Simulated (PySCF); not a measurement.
Al(F)3(SH2) (AlF₃H₂S), SMILES S.[F][Al]([F])[F] (of its parts, which are bonded in the computed structure), neutral, multiplicity 1.

The structure is a stationary point at B3LYP-D3(BJ)/def2-SVP.

The numbers are results of TDDFT-M06-2X/def2-SVPD (PySCF), not measurements.

Vertical excitations.  State labels are in the subgroup Cs.

Computed lowest excited states:
| state | symmetry | energy (eV) | λ (nm) | f | main pairs |
|---|---|---|---|---|---|
| S1 | A" | 7.07 | 175 | 0.000 | HOMO→LUMO+1 95 % |
| S2 | A' | 7.85 | 158 | 0.060 | HOMO→LUMO 89 % |
| S3 | A' | 9.39 | 132 | 0.427 | HOMO→LUMO+3 56 %, HOMO→LUMO+2 23 % |
| S4 | A" | 9.72 | 128 | 0.000 | HOMO→LUMO+4 89 % |
| S5 | A' | 9.77 | 127 | 0.003 | HOMO→LUMO+2 32 %, HOMO→LUMO+3 24 %, HOMO→LUMO+5 24 %, HOMO−2→LUMO 9 % |
| S6 | A" | 9.81 | 126 | 0.000 | HOMO−1→LUMO 61 %, HOMO−1→LUMO+2 22 % |
| S7 | A' | 9.89 | 125 | 0.052 | HOMO−2→LUMO 53 %, HOMO→LUMO+5 20 %, HOMO−6→LUMO 9 % |
| S8 | A" | 9.93 | 125 | 0.027 | HOMO−2→LUMO+1 46 %, HOMO−6→LUMO+1 23 %, HOMO→LUMO+8 9 % |
| S9 | A' | 10.00 | 124 | 0.016 | HOMO→LUMO+5 39 %, HOMO→LUMO+2 28 %, HOMO−2→LUMO 10 %, HOMO→LUMO+3 6 % |
| S10 | A" | 10.21 | 121 | 0.002 | HOMO−3→LUMO 64 %, HOMO−3→LUMO+2 14 % |
| T1 | A" | 6.72 | 185 | 0 | HOMO→LUMO+1 93 % |
| T2 | A' | 7.38 | 168 | 0 | HOMO→LUMO 70 %, HOMO→LUMO+3 15 % |
| T3 | A' | 8.35 | 149 | 0 | HOMO→LUMO+3 44 %, HOMO→LUMO 20 %, HOMO→LUMO+7 14 %, HOMO→LUMO+2 9 % |
| T4 | A" | 8.43 | 147 | 0 | HOMO−6→LUMO+1 42 %, HOMO−2→LUMO+1 40 %, HOMO−7→LUMO+1 7 % |
Triplets are in the Tamm–Dancoff approximation, which puts them higher than full response would, so one can lie above its singlet here.
